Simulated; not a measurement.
Isolated molecules relaxed with PBE0-D4/def2-TZVP; ΔE leaves out vibrations. CCSD(T)/CBS is the MP2 limit (def2-TZVPP, def2-QZVPP) plus CCSD(T) − MP2 in def2-TZVPP, frozen cores. This one scheme is used for every species. Functionals use def2-TZVPP. B3LYP here is the variant with VWN-RPA as its local correlation; programs differ in this. One conformer a species, not always the lowest.

Consider the formal exchange of groups at the Si–C bond: `[SiH3]C=S` + `FCCCl` → `FC([SiH3])CCl` + `C=S`.

```tsv
level	ΔE (kJ/mol)	difference from CCSD(T)/CBS
PBE-D4	19.7	-3.0
r2SCAN-D4	20.5	-2.2
PBE0-D4	21.6	-1.1
B3LYP-D4	21.0	-1.7
ωB97M-V	19.2	-3.5
PBE0	23.3	0.6
SCS-MP2/def2-TZVPP	25.2	2.5
CCSD/def2-TZVPP	22.8	0.1
HF/def2-QZVPP	29.8	7.1
HF/CBS(def2)	29.8	7.1
CCSD(T)/CBS	22.7	0
```

Largest T1 diagnostic among the species: 0.016.

In def2-TZVPP, CCSD(T) changes the Hartree–Fock value by −7.5 kJ/mol (the triples alone add −0.7 kJ/mol) and MP2 changes it by −5.1 kJ/mol.

CCSD(T)/CBS has its own doubt, a few kJ/mol and more with outer-core shells, so smaller differences from it don't rank the levels.

Wall times of runs on species here (4 to 11 atoms): PBE-D4/def2-TZVPP single point (4 runs), 0.7 to 2.8 s each on 2 to 4 threads; PBE0-D4/def2-TZVP vibrational analysis (2 runs), 12 to 59 s each on 2 threads. They ran on AMD EPYC 7R13 or Arm Neoverse V1. The hosts were shared, so the times are rough. The program was a development build.
